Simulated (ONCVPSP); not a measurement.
# PBE ONCV dataset for astatine, scalar-relativistic all-electron reference.

Input for ONCVPSP 4.0.1:

```
# ATOM AND REFERENCE CONFIGURATION
# atsym  z   nc   nv     iexc    psfile
  At 85.00   11    4        4      upf
#
#   n    l    f
    1    0    2.00
    2    0    2.00
    2    1    6.00
    3    0    2.00
    3    1    6.00
    3    2   10.00
    4    0    2.00
    4    1    6.00
    4    2   10.00
    4    3   14.00
    5    0    2.00
    5    1    6.00
    5    2   10.00
    6    0    2.00
    6    1    4.00
#
# PSEUDOPOTENTIAL AND OPTIMIZATION
# lmax
    2
#
#   l,   rc,      ep,       ncon, nbas, qcut
    0    1.70    0.00    4    8    3.70
    1    1.15    0.00    4    8   13.70
    2    1.60    0.00    3    8    7.60
#
# LOCAL POTENTIAL
# lloc, lpopt,  rc(5),   dvloc0
    2    5    1.60    0.00
#
# VANDERBILT-KLEINMAN-BYLANDER PROJECTORs
# l, nproj, debl
    0    2    1.90
    1    3    1.90
    2    0    1.00
#
# MODEL CORE CHARGE
# icmod, fcfact, rcfact
    3    1.75    1.35
#
# LOG DERIVATIVE ANALYSIS
# epsh1, epsh2, depsh
   -6.00    5.00    0.04
#
# OUTPUT GRID
# rlmax, drl
    6.00    0.01
#
# TEST CONFIGURATIONS
# ncnf
    4
# nvcnf
#   n    l    f
    4
    5    1    6.00
    5    2   10.00
    6    0    2.00
    6    1    5.00
#
    4
    5    1    6.00
    5    2   10.00
    6    0    2.00
    6    1    3.00
#
    4
    5    1    6.00
    5    2   10.00
    6    0    2.00
    6    1    2.00
#
    4
    5    1    5.00
    5    2   10.00
    6    0    2.00
    6    1    5.00
#
```

Command:

```bash
oncvpsp.x < At.dat > At.out
```

Resulting log (shortened: citation, most of the input echo, consistency checks and plot data are left out):

```
ONCVPSP  (Optimized Norm-Conservinng Vanderbilt PSeudopotential)
scalar-relativistic version 4.0.1

test_data: rc < rc(lloc) for l = 1.  Not allowed.
ERROR: test_data found   1 ERROR; stopping
```

The run stopped because the input breaks a rule of the program: no channel may have a smaller radius than the local channel.

The run took about 0.01 s on one core of a shared server CPU.
